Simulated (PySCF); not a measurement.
Compound: C₆H₁₁NOSi.
Cartesian coordinates in Å at the GFN2-xTB level; atoms count from 1:
```
atom  x, y, z in Å
C1    -3.3352    0.4969    0.0034
C2    -2.4419   -0.6215   -0.5242
N3    -1.0897   -0.5033   -0.0329
C4    -0.0348   -0.2167   -0.8388
O5    -0.1385   -0.1103   -2.0489
C6     1.2494   -0.0437   -0.1494
C7     1.6947   -0.4754    1.0408
C8     3.1157    0.0036    1.1267
Si9    2.8985    0.7444   -0.6520
H10   -3.4024    0.4564    1.0893
H11   -4.3358    0.3993   -0.4085
H12   -2.9326    1.4647   -0.2855
H13   -2.3746   -0.5738   -1.6135
H14   -2.8498   -1.5969   -0.2354
H15   -0.9512   -0.5230    0.9642
H16    1.1953   -1.0675    1.7962
H17    3.8310   -0.8091    1.2485
H18    3.2777    0.6985    1.9504
H19    2.9365    2.2020   -0.7433
H20    3.6825    0.0861   -1.6901
```

NICS is the negative of the GIAO shielding at a point without a nucleus: at the ring centre (0) and 1 Å above and below it (1); zz is the component along the ring normal. Level: GIAO PBE0/pcSseg-1 (PySCF, non-relativistic, gas phase) on the GFN2-xTB geometry, one conformer.

Ring bond lengths (Å), with Mayer bond orders in brackets: C6–C7 1.342 (1.74), C7–C8 1.502 (1.02), C8–Si9 1.939 (0.90), Si9–C6 1.896 (0.89).

Question: Give the NICS values of each ring in ppm.

Answer: 
| ring | type | NICS(0) | NICS(1), two faces | NICS(1)zz, two faces | rms pucker (Å) | centre to ring atoms, mean (Å) |
| --- | --- | --- | --- | --- | --- | --- |
| C6–C7–C8–Si9 | 4-membered ring with Si; formal bonds 1 double, 3 single | -0.1 | -2.4 / -2.2 | 2.8 / 3.4 | 0.01 | 1.17 |

Question: What do they say, and how far can they be read as aromaticity?

Answer: 
- C6–C7–C8–Si9: mean NICS(1)zz 3.1 ppm, deshielded. C8, Si9 have four or more neighbours, and the NICS criterion for π rings isn't applied.

Question: What is the mean of the two in-plane components of NICS at the second NICS(1) probe listed for ring C6–C7–C8–Si9, 1 Å off the ring?

Answer: The isotropic value is a third of the trace: (3 × -2.2 − (3.4))/2 = -5.0 ppm.

Question: Give the inner angles of the rings and the Hirshfeld charges of the ring atoms.

Answer: 
- C6–C7–C8–Si9: C6 94.6° (-0.108 e), C7 105.2° (-0.022 e), C8 87.9° (-0.165 e), Si9 72.3° (+0.356 e); sum 360.0° against 360° for a flat convex ring.

Run time: the PBE0/pcSseg-1 NMR shielding run behind this (20 atoms in its input) took 43 s of wall time on one thread of Arm Neoverse V2, with a peak memory of 0.96 GiB. The host was shared with other jobs.
